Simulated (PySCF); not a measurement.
**Distorted geometries of La(HCS2)3**

La(HCS2)3 (singlet). PySCF 2.14.0, RKS r2SCAN, La lcecp-1-SVP with ECP46, S def2-SVP, C def2-SVP, H def2-SVP; non-relativistic Hamiltonian with scalar-relativistic core potentials where named; density fitting; no spin-orbit coupling. Relaxed geometry:

```xyz
13

La    0.0000    0.0000    0.0000
S     2.5142    0.0024    1.5364
S     2.5142   -0.0024   -1.5364
C     3.2330    0.0000    0.0000
H     4.3366    0.0000    0.0000
S    -1.2592    2.1762    1.5364
S    -1.2550    2.1785   -1.5364
C    -1.6165    2.7999    0.0000
H    -2.1683    3.7556    0.0000
S    -1.2550   -2.1785    1.5364
S    -1.2591   -2.1762   -1.5364
C    -1.6165   -2.7999    0.0000
H    -2.1683   -3.7556    0.0000
```

Task: Order these distorted geometries by energy above the relaxed one, lowest first.
A.
```xyz
13

La    0.0684   -0.1219   -0.2505
S     2.3032    0.1459    1.5472
S     2.3286    0.0048   -1.7008
C     3.2429    0.0723    0.1259
H     4.3637    0.0438    0.0161
S    -1.1133    2.2499    1.5218
S    -1.0118    2.2807   -1.2525
C    -1.5964    2.9854   -0.0878
H    -2.4320    3.6449    0.2394
S    -1.1491   -2.4754    1.4404
S    -1.2051   -2.3330   -1.5647
C    -1.6894   -2.9023   -0.2091
H    -2.1096   -3.5950    0.1746
```
B.
```xyz
13

La    0.0131    0.1675   -0.2870
S     2.6534   -0.1181    1.6580
S     2.5628   -0.0971   -1.5161
C     2.9280    0.0681    0.0237
H     4.4660   -0.1012    0.0548
S    -1.3718    2.1838    1.6131
S    -1.2120    2.2973   -1.5613
C    -1.5996    2.8648    0.1435
H    -2.1157    3.6484   -0.0488
S    -1.3949   -2.2757    1.4881
S    -1.2359   -2.2145   -1.5323
C    -1.4244   -2.7238   -0.0045
H    -2.2691   -3.6996   -0.0312
```
C.
```xyz
13

La   -0.2564   -0.0543    0.0325
S     2.4905   -0.1197    1.4049
S     2.6329    0.0576   -1.8550
C     3.2434    0.0233   -0.0827
H     4.4660    0.4097   -0.0460
S    -0.9933    2.4160    1.4108
S    -1.3198    2.2718   -1.5120
C    -1.7265    2.7936    0.0847
H    -2.3377    3.4314    0.0885
S    -1.0136   -2.0939    1.6270
S    -1.3489   -2.2870   -1.2742
C    -1.7699   -2.9171    0.1413
H    -2.0668   -3.9311   -0.0196
```

Result: C (4.12 eV), B (4.81 eV), A (5.45 eV).

Task: Which forces (eV/Å) act in the one that lies 5.45 eV up?

Result: 
```
La   -1.19   0.04   1.72
S     2.02  -0.10  -1.00
S     2.81   0.08   2.15
C    -2.74  -0.12  -1.60
H    -0.89   0.10   0.31
S    -0.26   0.62  -0.58
S     2.95  -2.76 -10.33
C    -3.12   1.58  11.56
H     0.41   0.43  -1.51
S     0.56   1.40  -0.64
S     0.75   1.26  -5.50
C     5.94   8.04   2.81
H    -7.24 -10.57   2.60
```
Forces carry noise of the integration grid, about 0.01 to 0.03 eV/Å.

No frequency check is given that shows the relaxed geometry to be a minimum.

Cost: 4 timed runs behind this (inputs of 13 atoms) took 18 s to 5.6 min of wall time each, on 4 threads of Arm Neoverse V1. The hosts were shared, so the times are rough.
